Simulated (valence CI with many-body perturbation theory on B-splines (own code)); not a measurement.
Level structure of Pa XXIX

Calculated by configuration interaction combined with many-body perturbation theory (CI+MBPT): three valence electrons over a frozen Dirac-Fock core [Kr] 4d10 4f14, radial functions for each j: 11 s, 11 p, 9 d, 7 f, 5 g, 2 h, 1 i, with the one-electron correlation potential Σ1, the two-electron term Σ2, the three-electron term Σ3, Breit, model QED; selected CI, second order for the rest (own B-spline code, finite nucleus).

No measured spectrum was set against this ion. As an estimate, large intervals hold to a few tenths of a per cent, small ones and those within an open d or f shell to about a per cent. The list stops below the first excitations out of the core.

Levels 1 to 7 of 7, with energies above the lowest level, (5s^2 5p1/2) J=1/2. "Leading %" is the weight of the configuration and term that name the level; weights of strongly mixed levels are sums over their largest components and can fall short. In the jj column 3d3/2^4 stands for four electrons in 3d with j = 3/2. Lifetimes count E1, E2, E3, M1 and M2 decay at the calculated energies, and are blank where another channel may lead or the interval is too uncertain; long ones can be off by a factor of two.

| No. | Configuration | Term | J | E (cm⁻¹) | Leading % | g | Lifetime | Leading jj |
| --- | --- | --- | --- | --- | --- | --- | --- | --- |
| 1 | 5s²5p | ²P° | 1/2 | 0 | 100 | 0.662 |  | 5s^2 5p1/2 (100 %) |
| 2 | 5s5p² | ⁴P | 1/2 | 521770 | 56 | 2.168 | 44.9 ps | 5s 5p1/2^2 (98 %) |
| 3 | 5s²5p | ²P° | 3/2 | 529780 | 99 | 1.332 | 672 ns | 5s^2 5p3/2 (99 %) |
| 4 | 5s5p² | ⁴P | 3/2 | 988240 | 90 | 1.654 | 232 ps | 5s 5p1/2 5p3/2 (99 %) |
| 5 | 5s5p² | ²D | 5/2 | 1029100 | 59 | 1.357 | 97.6 ps | 5s 5p1/2 5p3/2 (98 %) |
| 6 | 5s5p² | ²D | 3/2 | 1082700 | 63 | 0.992 | 3.54 ps | 5s 5p1/2 5p3/2 (97 %) |
| 7 | 5s5p² | ²P | 1/2 | 1090200 | 70 | 1.247 | 2.08 ps | 5s 5p1/2 5p3/2 (98 %) |

The ionisation energy to 5s² ¹S0 of the next ion comes out as 902.78 eV (NIST: 920 ± 50 eV (theoretical)). All 7 levels together are meant to be complete up to 1220600 cm⁻¹.

The calculation behind this took 82 s on one thread of Arm Neoverse V1. The host was shared, so the time is rough.
